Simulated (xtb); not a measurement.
xtb input:

```bash
xtb mol.xyz --gfn 2 --sp --chrg 0 --uhf 0
```
mol.xyz:
```
6

B      0.01827732    -0.01967071     0.02476731
F      1.23929023    -0.49341957    -0.23190531
F     -0.51025756    -0.29119197     1.21980641
N     -0.67924097     0.73102389    -0.92042913
H     -1.59871957     1.09644554    -0.74685486
H     -0.29927426     0.94624460    -1.82508776
```

**Question.** Which total energy does the run end on?

**Answer.** -14.76808 Eh (GFN2-xTB).
